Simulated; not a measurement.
The mendelevium ion Md93+, configuration [He] 2s2 2p4.

Calculated with a radial shooting solver on a logarithmic mesh with Libxc functionals: Dirac Kohn-Sham, exchange-only PBE, spin-unpolarised, spherical densities, finite nucleus; open shells fill j = l - 1/2 first; Fermi nuclear charge, rms radius 5.89 fm (estimated from 0.836 A^(1/3) + 0.57 fm).

Energy parts (eV):
total: -555441.42
kinetic: 799394.46
electron-nucleus: -1373951.39
Hartree: 24092.63
exchange: -4977.12

Orbitals (lengths in bohr, moments of r in powers of bohr):
1s1/2: occ. 2; eigenvalue (eV) -157402.9; <r> 0.01179; small-component weight 1.59e-01
2s1/2: occ. 2; eigenvalue (eV) -38879.85; <r> 0.04772; small-component weight 3.96e-02
2p1/2: occ. 2; eigenvalue (eV) -38282.20; <r> 0.03789; small-component weight 3.96e-02
2p3/2: occ. 2; eigenvalue (eV) -31812.89; <r> 0.04887; small-component weight 3.26e-02

The highest occupied level is 2p3/2 at -31813 eV. For comparison, the ionisation energy in NIST's Atomic Spectra Database is 32000 eV (theoretical). In exact Kohn-Sham theory the highest level is minus the ionisation energy, but local and semilocal functionals leave it too shallow, through self-interaction and a potential that decays too fast; potentials with the right tail come closer. The electron density at the nucleus is 1.264e+07 e/bohr^3.

Beside tabulated values, note that spin-unpolarised runs miss the spin-polarisation part of the exchange energy of open shells.

The run behind this took 0.05 s of wall time on one thread (processor not recorded).
